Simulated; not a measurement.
Reactions of F$_{2}$H$_{2}$Sn (`[F][SnH2][F]`).

Calculated with an electronic-structure code (gas phase, PBE0-D4/def2-TZVP geometries, no zero-point term in ΔE). CCSD(T)/CBS adds triple-zeta CCSD(T) − MP2 to the extrapolated MP2 energy (def2 sets, frozen cores). This one scheme is used for every species, atoms too. Functionals use def2-TZVPP. Open shells (•) are unrestricted, without spin–orbit coupling. Spin–orbit coupling would lower the free atoms: a little for Cl, F; strongly for Sn. Elements past krypton have def2 core potentials. Bonds to I, In, Sn are less sure, by a few kJ/mol each and by 10 to 20 or more in all where they break to atoms, as the def2 sets lack core-valence functions. One conformer a species, not always the lowest.

| reaction | HF/CBS(def2) (kcal/mol) | ωB97M-V (kcal/mol) | PBE-D4 (kcal/mol) |
| --- | --- | --- | --- |
| `[F][SnH2][F]` + `OC(F)(F)F` → `[F][SnH2][O]C(F)(F)F` + H–F | 7.6 | 5.0 | 5.5 |
| `[F][SnH2][F]` + `FC1=[CH][InH][S]1` → `[F][SnH]([F])[F]` + `C1=[CH][InH][S]1` | -27.3 | -24.1 | -23.0 |
| `[F][SnH2][F]` → 2 F• + 2 H• + Sn• | 234.9 | 339.5 | 343.8 |
| `[F][SnH2][F]` + `C[SiH](O)I` → `[F][SnH2][I]` + `C[SiH](O)F` | -31.2 | -26.9 | -24.2 |
| `[F][SnH2][F]` + `F[C](F)F`• → `[F][SnH][F]`• + `FC(F)F` | -28.8 | -36.6 | -36.3 |
| `[F][SnH2][F]` + `[SiH3]OCI` → `[F][SnH]([F])[O][SiH3]` + `CI` | -33.8 | -29.5 | -25.8 |
| `[F][SnH2][F]` + `N=C=O` → `O=C=[N][SnH2][F]` + H–F | 2.2 | 3.2 | 4.7 |
| `[F][SnH2][F]` + CH₄ → `[CH3][SnH2][F]` + H–F | 22.5 | 18.5 | 18.3 |
| `[F][SnH2][F]` + `[OH]`• → `[F][SnH][F]`• + H₂O | -27.5 | -47.2 | -53.0 |
| `[F][SnH2][F]` + Cl• → `[F][SnH][F]`• + HCl | -17.1 | -30.5 | -35.6 |

**Question.** Give the CCSD(T)/CBS values in the same order. (Best estimate.)

**Answer.** Computed: 3.2, -28.2, 346.9, -27.6, -34.8, -32.3, 1.0, 16.7, -46.9, -28.0 kcal/mol.

Largest T1 diagnostic: 0.018, for `[F][SnH][F]`•.

Wall times of runs on species here (2 to 9 atoms): PBE-D4/def2-TZVPP single point (23 runs), 0.2 to 4.3 s each on 2 to 4 threads; PBE0-D4/def2-TZVP vibrational analysis (20 runs), 0.8 s to 2.5 min each on 2 to 4 threads, plus one NVIDIA H100 GPU for one of the runs. They ran on various AMD EPYC and Arm Neoverse processors (where recorded). Some hosts and some GPUs were shared, so the times are rough. The program was a development build.
